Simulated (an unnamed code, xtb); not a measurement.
## Two structures of C3H5AlCl2

Structure a: a singlet given by its coordinates. Structure b: `C/C=[CH]/[Al]([Cl])[Cl]`, a singlet. Both are isolated molecules in the gas phase, relaxed with PBE0-D4/def2-SVP; the shapes shown needn't be the lowest conformers.

a (Å):

```yaml
atoms:
  - { symbol: C, position_ang: [-2.6005, 0.5299, 0.9904] }
  - { symbol: C, position_ang: [-1.7325, 1.1046, 0.1264] }
  - { symbol: C, position_ang: [-0.8910, 0.3727, -0.8613] }
  - { symbol: Al, position_ang: [-0.0270, -0.3417, 0.7316] }
  - { symbol: Cl, position_ang: [1.3947, 0.7647, 1.8140] }
  - { symbol: Cl, position_ang: [-0.4375, -2.3057, 1.3660] }
  - { symbol: H, position_ang: [-3.0880, 1.1186, 1.7703] }
  - { symbol: H, position_ang: [-2.8831, -0.5260, 0.9138] }
  - { symbol: H, position_ang: [-1.5041, 2.1684, 0.2738] }
  - { symbol: H, position_ang: [-1.4264, -0.4222, -1.4005] }
  - { symbol: H, position_ang: [-0.3362, 1.0228, -1.5454] }
```

Close contacts (Å): C1–C2 1.35, C2–C3 1.49, C2–Al4 2.32, C3–Al4 1.95, Al4–Cl5 2.10, Al4–Cl6 2.10, C1–H7 1.09, C1–H8 1.10, C2–H9 1.10, C3–H10 1.10, C3–H11 1.09.

b (Å):

```yaml
atoms:
  - { symbol: C, position_ang: [-0.6076, 1.6654, 1.4803] }
  - { symbol: C, position_ang: [-1.1412, 0.7430, 0.4381] }
  - { symbol: C, position_ang: [-0.8527, -0.5673, 0.3146] }
  - { symbol: Al, position_ang: [-1.6298, -1.6092, -1.0898] }
  - { symbol: Cl, position_ang: [-2.9466, -0.6929, -2.4468] }
  - { symbol: Cl, position_ang: [-1.2404, -3.6518, -1.3556] }
  - { symbol: H, position_ang: [-0.0716, 2.5093, 1.0142] }
  - { symbol: H, position_ang: [-1.4317, 2.1106, 2.0631] }
  - { symbol: H, position_ang: [0.0762, 1.1541, 2.1727] }
  - { symbol: H, position_ang: [-1.8323, 1.2052, -0.2827] }
  - { symbol: H, position_ang: [-0.1599, -1.0049, 1.0472] }
```

Estimate E(b) − E(a) at the level CCSD(T)/def2-SVP + ΔMP2/def2-TZVPP.

Calculated at CCSD(T)/def2-SVP + ΔMP2/def2-TZVPP: E(b) − E(a) = −0.182 eV, so structure b lies lower.

How the difference moves with the method:

```json
{"level": "PBE0-D4/def2-SVP", "geometry": "PBE0-D4/def2-SVP", "E(b) − E(a) (eV)": "−0.114", "departure from the last row (eV)": "+0.068", "job, with rough time for the two": "optimisation, 2.4 min"}
{"level": "HF/def2-SVP", "geometry": "PBE0-D4/def2-SVP", "E(b) − E(a) (eV)": "−0.384", "departure from the last row (eV)": "−0.201", "job, with rough time for the two": "part of the CCSD(T) run"}
{"level": "MP2/def2-SVP", "geometry": "PBE0-D4/def2-SVP", "E(b) − E(a) (eV)": "−0.188", "departure from the last row (eV)": "−0.006", "job, with rough time for the two": "part of the CCSD(T) run"}
{"level": "CCSD(T)/def2-SVP", "geometry": "PBE0-D4/def2-SVP", "E(b) − E(a) (eV)": "−0.230", "departure from the last row (eV)": "−0.048", "job, with rough time for the two": "single point"}
{"level": "CCSD(T)/def2-SVP + ΔMP2/def2-TZVPP", "geometry": "PBE0-D4/def2-SVP", "E(b) − E(a) (eV)": "−0.182", "departure from the last row (eV)": "", "job, with rough time for the two": "single point, 50 s"}
```

The levels shown agree on the order. The largest departure from CCSD(T)/def2-SVP + ΔMP2/def2-TZVPP is that of HF/def2-SVP, 0.201 eV. Levels run at GFN2-xTB geometries aren't shown. The last row adds to CCSD(T) the change of the MP2 difference between the two basis sets, here +0.048 eV.

With thermal terms from frequencies at re-optimised GFN2-xTB minima (ideal gas, soft modes damped towards free rotors, one conformer each, 298.15 K, 1 atm): the zero-point term adds +0.026 eV; ΔH is −0.155 and ΔG −0.157 eV.

The correlated steps freeze 18 core orbitals. Run with the unnamed code, xtb 6.7.1; the last row on 2 threads of Arm Neoverse V1 on a shared host.

Wall times with 11 atoms in the input: unnamed code (10 runs), 0.24 s to 2.1 min each. They ran on 2 threads of Arm Neoverse V1. The times give a sense of scale. The machines were shared, and the unnamed code was a development build.
